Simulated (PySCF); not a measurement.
Constitutional and geometric isomers with formula C5H10. Gas-phase values, no solvent. One relaxed conformer stands for each flexible species; it need not be the lowest. Strings in code marks are SMILES.

All values below come from PySCF 2.14.0 with PBE-D3(BJ)/def2-TZVP // PBE0-D3(BJ)/def2-TZVP. All candidates: neutral, multiplicity 1. 

```json
{
 "HOMO–LUMO gap": "5.63 eV",
 "HOMO": "-6.26 eV"
}
```

Which member has these values?
(A) `C/C=C/CC` (C–C–C–C torsion 119°)
(B) `C=CC(C)C` (C–C–C–C torsion 118°)
(C) `CC1(C)CC1`
(D) `C[C@@H]1C[C@@H]1C`

B, `C=CC(C)C` (C–C–C–C torsion 118°). The others give `C[C@@H]1C[C@@H]1C`: 6.91 eV, -6.33 eV; `CC1(C)CC1`: 6.85 eV, -6.34 eV; `C/C=C/CC` (C–C–C–C torsion 119°): 5.44 eV, -5.81 eV
